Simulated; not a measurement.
Values are calculated unless marked as measured or tabulated.
La XLI, 17 electrons, occupied as [Ne] 3s2 3p5.

Code: a radial shooting solver on a logarithmic mesh with Libxc functionals. Model: Dirac Kohn-Sham, exchange-only PBE, spin-unpolarised, spherical densities, finite nucleus; open shells fill j = l - 1/2 first; Fermi nuclear charge, rms radius 4.855 fm.

Energy parts (hartree):
total: -7133.4242
kinetic: 7720.1745
electron-nucleus: -15738.3049
Hartree: 1008.8175
exchange: -124.1114

Orbitals (lengths in bohr, moments of r in powers of bohr; r(max) is where P^2 peaks):
orbital,occ.,eigenvalue (hartree),<1/r>,r(max),<r^4>,<r^2>
1s1/2,2,-1509.338,62.02,0.01607,1.917e-06,0.0008536
2s1/2,2,-310.1399,14.76,0.09065,0.0002994,0.01324
2p1/2,2,-298.1914,14.70,0.06916,0.0001876,0.009701
2p3/2,4,-282.6992,13.38,0.07423,0.0002301,0.01089
3s1/2,2,-118.4035,5.860,0.2461,0.008748,0.07723
3p1/2,2,-113.9639,5.793,0.2313,0.007626,0.07067
3p3/2,3,-110.1595,5.451,0.2405,0.008710,0.07578

The highest occupied level is 3p3/2 at -2997.6 eV. The density falls to 0.001 e/bohr^3 at r = 0.76 bohr. The electron density at the nucleus is 3.523e+05 e/bohr^3.

Run time: the calculation behind this took 0.04 s of wall time on one thread (processor not recorded).
